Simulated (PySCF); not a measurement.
How methods differ on the ionisation energy of Rn

Rn [Rn] → Rn⁺ [Xe] 4f14 5d10 6s2 6p5 [6p1/2^2 6p3/2^3, M_J = 3/2], as a difference of total energies. All numbers are calculated (PySCF 2.14, the two-component X2C-1e Hamiltonian, in x2c-TZVPPall-2c (11s11p9d3f, 110 functions)). Correlated levels: [Kr] 4d10 4f14 frozen; the 24 highest virtual spinors dropped. "Screened" scales the spin-orbit matrix elements by Boettger's factors to mimic the two-electron term; Breit and QED terms are absent.

```json
{"method": "GHF (spin-free)", "ionisation energy (eV)": "10.851"}
{"method": "GMP2 (spin-free)", "ionisation energy (eV)": "11.630"}
{"method": "GHF (screened spin-orbit)", "ionisation energy (eV)": "9.759"}
{"method": "GMP2 (screened spin-orbit)", "ionisation energy (eV)": "10.575"}
```

The spin-free rows lack the spin-orbit shift.

Errors of the correlated levels include the incompleteness of this basis and the frozen core.

Question: Which method comes closest to the reference value, and which is furthest?

Answer: The reference is 10.748 eV (measured; NIST Atomic Spectra Database, ionization energies). Closest: GHF (spin-free) (error 0.103 eV); furthest: GHF (screened spin-orbit) (error -0.989 eV).
